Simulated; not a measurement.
Mt, 109 electrons, occupied as [Rn] 5f14 6d7 7s2 (a chosen configuration; the ground configuration is not known). All-electron calculation, scalar-relativistic Kohn-Sham, SCAN, spin-polarised, spherical densities, finite nucleus; open shells are filled with parallel spins first (spin-orbit coupling, left out, can overturn this in heavy ions); meta-GGA in the generalised Kohn-Sham scheme; Fermi nuclear charge, rms radius 6.02 fm (estimated from 0.836 A^(1/3) + 0.57 fm). Program: a radial shooting solver on a logarithmic mesh with Libxc functionals.

Local quantities along the radius. ELF = 1/(1 + alpha^2) is the electron localisation function; alpha = (tau - tau_W)/tau_unif compares the Pauli kinetic energy density with that of the uniform gas (summed over spins); 4 pi r^2 rho is in e/bohr; -r V(r) is the screened charge that the Kohn-Sham potential of spin up presents (atomic units); s = |grad rho|/(2 (3 pi^2)^(1/3) rho^(4/3)) is the reduced gradient. tau is taken from the large components.

| r (bohr) | ELF | alpha | 4 pi r^2 rho | -r V(r) | s |
|---|---|---|---|---|---|
| 0.000631 | 1.000 | 0.01324 | 35.25 | 108.5 | 1.181 |
| 0.000862 | 1.000 | 0.01635 | 49.43 | 108.3 | 1.022 |
| 0.001178 | 1.000 | 0.02098 | 67.75 | 108.0 | 0.9006 |
| 0.001609 | 0.999 | 0.02828 | 90.22 | 107.7 | 0.8129 |
| 0.002198 | 0.998 | 0.04058 | 115.7 | 107.2 | 0.7566 |
| 0.003003 | 0.996 | 0.06317 | 141.1 | 106.5 | 0.7298 |
| 0.004135 | 0.988 | 0.1106 | 161.6 | 105.5 | 0.7321 |
| 0.005649 | 0.955 | 0.2160 | 169.6 | 104.4 | 0.7592 |
| 0.007718 | 0.820 | 0.4691 | 162.6 | 102.9 | 0.7887 |
| 0.01054 | 0.504 | 0.9929 | 147.6 | 100.7 | 0.7398 |
| 0.0144 | 0.334 | 1.412 | 144.9 | 98.23 | 0.5147 |
| 0.01968 | 0.487 | 1.026 | 172.9 | 94.91 | 0.3033 |
| 0.02688 | 0.723 | 0.6195 | 215.8 | 91.13 | 0.3153 |
| 0.03673 | 0.712 | 0.6361 | 221.9 | 86.29 | 0.4367 |
| 0.05018 | 0.418 | 1.181 | 186.1 | 80.46 | 0.4498 |
| 0.06855 | 0.425 | 1.163 | 190.3 | 73.12 | 0.2149 |
| 0.09365 | 0.691 | 0.6693 | 225.0 | 65.75 | 0.2681 |
| 0.1279 | 0.497 | 1.006 | 179.7 | 56.74 | 0.4241 |
| 0.1762 | 0.404 | 1.214 | 154.7 | 47.37 | 0.1822 |
| 0.2407 | 0.706 | 0.6459 | 169.7 | 38.67 | 0.2867 |
| 0.3288 | 0.425 | 1.163 | 96.68 | 30.31 | 0.5256 |
| 0.4492 | 0.430 | 1.151 | 68.10 | 21.78 | 0.2127 |
| 0.6137 | 0.641 | 0.7486 | 63.69 | 15.41 | 0.3478 |
| 0.8384 | 0.461 | 1.082 | 36.43 | 9.786 | 0.4858 |
| 1.145 | 0.495 | 1.010 | 19.89 | 5.988 | 0.5213 |
| 1.565 | 0.492 | 1.016 | 10.22 | 3.523 | 0.6437 |
| 2.138 | 0.445 | 1.118 | 4.825 | 2.046 | 0.7793 |
| 2.921 | 0.422 | 1.170 | 1.975 | 1.438 | 1.128 |
| 3.99 | 0.236 | 1.798 | 0.5217 | 0.5235 | 2.150 |
| 5.451 | 0.035 | 5.288 | 0.06764 | 0.3265 | 5.180 |
| 7.447 | 0.001 | 32.67 | 0.003574 | 0.1359 | 16.44 |

On this mesh the ELF has minima near r = 0.014, 0.059, 0.15, 0.38, 0.98 bohr, which separate the shells, and maxima near 0.032 (0.75), 0.094 (0.69), 0.24 (0.71), 0.61 (0.64), 1.3 (0.52).

The run behind this took 0.35 s (wall time) on one thread (processor not recorded).
